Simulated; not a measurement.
Reactions of `[CH3][SnH2][CH2][SiH3]`.

Gas-phase electronic energies from the program, PBE0-D4/def2-TZVP geometries. CBS: MP2 limit from def2 TZ/QZ plus the TZ coupled-cluster correction, frozen cores. This one scheme is used for every species. DFT in def2-TZVPP. def2 core potentials past Kr. For Ga, Sn outer-core shells are correlated without core-valence functions, which leaves a few kJ/mol of doubt a bond. Scalar relativity is left out up to krypton. Each species was taken in one conformer, which may not be the lowest.

```json
{"reaction": "`[CH3][SnH2][CH2][SiH3]` + `[F][Al]1[CH2][SiH2]1` → `[SiH3][Al]1[CH2][SiH2]1` + `[CH3][SnH2][CH2]F`", "CCSD(T)/CBS(def2) (kJ/mol)": "287"}
{"reaction": "`[CH3][SnH2][CH2][SiH3]` + `[OH][AlH2]` → `[CH3][SnH2][O][AlH2]` + `C[SiH3]`", "CCSD(T)/CBS(def2) (kJ/mol)": "-46"}
{"reaction": "`[CH3][SnH2][CH2][SiH3]` + `BOC=N` → `[CH3][SnH2][O]C=N` + `BC[SiH3]`", "CCSD(T)/CBS(def2) (kJ/mol)": "63"}
{"reaction": "`[CH3][SnH2][CH2][SiH3]` + `CC=N` → `C/C=N\\[SiH3]` + `[CH3][SnH2][CH3]`", "CCSD(T)/CBS(def2) (kJ/mol)": "?"}
{"reaction": "`[CH3][SnH2][CH2][SiH3]` + `N=C[O][AlH2]` → `[CH3][SnH2][O][AlH2]` + `N=CC[SiH3]`", "CCSD(T)/CBS(def2) (kJ/mol)": "-46"}
{"reaction": "`[CH3][SnH2][CH2][SiH3]` + `[NH2][Ga]([Cl])[Cl]` → `[NH2][SnH2][CH2][SiH3]` + `[CH3][Ga]([Cl])[Cl]`", "CCSD(T)/CBS(def2) (kJ/mol)": "29"}
{"reaction": "`[CH3][SnH2][CH2][SiH3]` + `NBO` → `NBO[SiH3]` + `[CH3][SnH2][CH3]`", "CCSD(T)/CBS(def2) (kJ/mol)": "?"}
{"reaction": "`[CH3][SnH2][CH2][SiH3]` + `BN[SiH2]Cl` → `[BH2][SnH2][CH3]` + `[SiH3]CN[SiH2]Cl`", "CCSD(T)/CBS(def2) (kJ/mol)": "?"}
{"reaction": "`[CH3][SnH2][CH2][SiH3]` + `[F][AlH][SH]` → `[F][AlH][S][SiH3]` + `[CH3][SnH2][CH3]`", "CCSD(T)/CBS(def2) (kJ/mol)": "-54"}
{"reaction": "`[CH3][SnH2][CH2][SiH3]` + `[OH][AlH2]` → `[AlH2][O]C[SiH3]` + `[CH3][SnH3]`", "CCSD(T)/CBS(def2) (kJ/mol)": "117"}
```

Question: Fill in the missing values. (Estimate.)

Answer: The calculation gave: `[CH3][SnH2][CH2][SiH3]` + `CC=N` → `C/C=N\[SiH3]` + `[CH3][SnH2][CH3]`: -22.0 kJ/mol; `[CH3][SnH2][CH2][SiH3]` + `NBO` → `NBO[SiH3]` + `[CH3][SnH2][CH3]`: -81.7 kJ/mol; `[CH3][SnH2][CH2][SiH3]` + `BN[SiH2]Cl` → `[BH2][SnH2][CH3]` + `[SiH3]CN[SiH2]Cl`: +235.4 kJ/mol.

Largest T1 diagnostic: 0.015, for `BOC=N`.

Wall times of runs on species here (5 to 14 atoms): PBE0-D4/def2-TZVPP single point (27 runs), 0.7 to 6.5 s each on 2 to 4 threads, plus one NVIDIA H100 GPU for one of the runs; PBE0-D4/def2-TZVP relaxation (27 runs), 2.9 s to 3.1 min each on 2 to 4 threads, plus one NVIDIA H100 GPU for one of the runs; CCSD(T)/def2-TZVPP single point (27 runs), 2.9 s to 9.7 min each on 2 to 4 threads, plus one NVIDIA H100 GPU for 2 of the runs; PBE0-D4/def2-TZVP vibrational analysis (22 runs), 18 s to 4.2 min each on 2 to 4 threads. They ran on various AMD EPYC, Arm Neoverse and Intel Xeon processors (where recorded). Some hosts and some GPUs were shared, so the times are rough. The program was a development build.
